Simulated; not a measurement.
The numbers below are computed, except where a source is named.
Task: Neutral flerovium, 114 electrons, occupied as [Rn] 5f14 6d10 7p4 (a chosen configuration; the ground configuration is not known). Code: a radial shooting solver on a logarithmic mesh with Libxc functionals. Model: scalar-relativistic Kohn-Sham, BLYP, spin-unpolarised, spherical densities, finite nucleus; Fermi nuclear charge, rms radius 6.1 fm (estimated from 0.836 A^(1/3) + 0.57 fm). Some entries of the table are withheld. Estimate them.

| orbital | occ. | eigenvalue (eV) | <1/r> (bohr^-1) |
|---|---|---|---|
| 1s | 2 | -201846.0 | 196.3 |
| 2s | 2 | -41469.78 | 46.33 |
| 2p | 6 | -30739.91 | 32.17 |
| 3s | 2 | -11168.22 | 16.41 |
| 3p | 6 | -8313.637 | 12.60 |
| 3d | 10 | -6645.208 | 11.29 |
| 4s | 2 | -3223.097 | 7.157 |
| 4p | 6 | -2300.396 | 5.741 |
| 4d | 10 | -1666.288 | 5.122 |
| 4f | 14 | -1086.567 | (1) |
| 5s | 2 | (2) | 3.398 |
| 5p | 6 | -546.7863 | 2.751 |
| 5d | 10 | -314.2425 | 2.352 |
| 6s | 2 | -166.7327 | 1.562 |
| 5f | 14 | (3) | 1.925 |
| 6p | 6 | -81.7550 | 1.198 |
| 6d | 10 | (4) | 0.8517 |
| 7p | 4 | -4.6678 | 0.3846 |

Result: 
(1) 4f <1/r> (bohr^-1): 4.755
(2) 5s eigenvalue (eV): -855.3849
(3) 5f eigenvalue (eV): -102.6633
(4) 6d eigenvalue (eV): -20.8802

Cost: the calculation behind this took 0.19 s on one thread (processor not recorded).
